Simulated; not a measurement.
Results of a calculation; reference values are marked as such.
Hf I, configuration [Xe] 4f14 5d1 6s2 7s1 (not the ground configuration). Code: a radial shooting solver on a logarithmic mesh with Libxc functionals. Model: Dirac Kohn-Sham, LDA (Slater exchange, Perdew-Wang correlation), spin-unpolarised, spherical densities, point nucleus; open shells fill j = l - 1/2 first.

Spin-orbit splittings of the eigenvalues, e(l+1/2) - e(l-1/2), with zeta = 2 splitting/(2l+1) and mean radii in bohr:

shell  occ.  splitting (eV)  zeta (eV)  <r> j=l-1/2  <r> j=l+1/2
2p        6            1191      793.7      0.06614      0.07387
3p        6           255.1      170.1       0.1982       0.2126
3d       10           55.68      22.27       0.1864       0.1908
4p        6           58.60      39.07       0.4747       0.5079
4d       10           10.73      4.292       0.5288       0.5404
4f       14           1.749     0.4997       0.6693       0.6819
5p        6           7.928      5.285        1.260        1.369
5d        1          0.5632     0.2253        2.142        2.219

Run time: the run behind this took 0.3 s of wall time on one thread of Arm Neoverse N1. The host was shared with other jobs, which can slow a run.
